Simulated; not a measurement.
Gas-phase electronic energies from the program, PBE0-D4/def2-TZVP geometries. CBS: MP2 limit from def2 TZ/QZ plus the TZ coupled-cluster correction, frozen cores. Functionals use def2-TZVPP. B3LYP here is the variant with VWN-RPA as its local correlation; programs differ in this. Each species was taken in one conformer, which may not be the lowest.

Consider the redistribution: `C=C[SiH]1CN1` + `BNCS` → `SC[SiH]1CN1` + `BNC=C`.

`C=C[SiH]1CN1`:

```xyz
12

C    -0.959   -0.458    1.731
C     0.140    0.235    1.443
Si    0.561    0.818   -0.261
C     0.786   -0.405   -1.608
N    -0.445    0.446   -1.601
H    -1.690   -0.715    0.968
H    -1.181   -0.799    2.738
H     0.824    0.474    2.256
H     1.209    2.149   -0.266
H     1.425   -0.257   -2.475
H     0.662   -1.454   -1.341
H    -1.332   -0.035   -1.584
```

`BNCS`:

Cartesian coordinates in Å:
```
B 0.814 -1.507 0.204
N 0.602 -0.155 -0.025
C -0.638 0.453 -0.410
S -1.394 1.532 0.846
H -0.102 -2.264 0.058
H 1.904 -1.872 0.530
H 1.355 0.502 0.114
H -1.368 -0.336 -0.588
H -0.534 1.031 -1.330
H -0.639 2.615 0.601
```

`SC[SiH]1CN1`:

```xyz
12

S     1.134   -1.739   -1.689
C    -0.039   -1.618   -0.307
Si   -0.617    0.149   -0.220
C    -0.464    1.241    1.240
N     0.611    1.278    0.191
H     1.924   -0.725   -1.294
H    -0.867   -2.285   -0.555
H     0.413   -1.966    0.623
H    -1.623    0.475   -1.257
H    -1.118    2.110    1.302
H    -0.117    0.908    2.215
H     0.764    2.172   -0.250
```

`BNC=C`:

```xyz
10

B     0.458    0.616    1.700
N     0.119   -0.214    0.631
C    -0.132    0.187   -0.676
C    -0.454   -0.625   -1.677
H     0.549    1.792    1.504
H     0.645    0.122    2.771
H     0.038   -1.210    0.779
H    -0.042    1.258   -0.823
H    -0.547   -1.697   -1.540
H    -0.634   -0.229   -2.667
```

```
             level  ΔE (kJ/mol)  difference from CCSD(T)/CBS
            PBE-D4        -35.9                         -5.7
         r2SCAN-D4        -37.3                         -7.1
           PBE0-D4        -36.4                         -6.2
          B3LYP-D4        -32.3                         -2.1
           ωB97X-V        -31.6                         -1.4
           ωB97M-V        -32.4                         -2.2
            B2PLYP        -31.5                         -1.3
               PBE        -35.6                         -5.4
            r2SCAN        -37.2                         -7.0
             B3LYP        -31.7                         -1.5
    MP2/def2-TZVPP        -32.3                         -2.1
SCS-MP2/def2-TZVPP        -29.1                          1.1
     HF/def2-QZVPP        -27.8                          2.4
    MP2/def2-QZVPP        -32.9                         -2.7
     MP2/CBS(def2)        -33.5                         -3.3
    CCSD/CBS(def2)        -29.9                          0.3
       CCSD(T)/CBS        -30.2                            0
```

Largest T1 diagnostic among the species: 0.013.

CCSD(T)/CBS has its own doubt, a few kJ/mol and more with outer-core shells, so smaller differences from it don't rank the levels.

Wall times of runs on species here (10 to 12 atoms): PBE-D4/def2-TZVPP single point (4 runs), 1.1 to 4 s each; r2SCAN-D4/def2-TZVPP single point (4 runs), 2.1 to 6 s each; wB97X-V/def2-TZVPP single point (4 runs), 2.8 to 10 s each; wB97M-V/def2-TZVPP single point (4 runs), 3.9 to 15 s each; PBE0-D4/def2-TZVP relaxation (4 runs), 9 to 60 s each; PBE0-D4/def2-TZVP vibrational analysis (2 runs), 56 s to 2.9 min each. They ran on 2 to 4 threads of various AMD EPYC, Arm Neoverse and Intel Xeon processors. The hosts were shared, and the program was a development build.
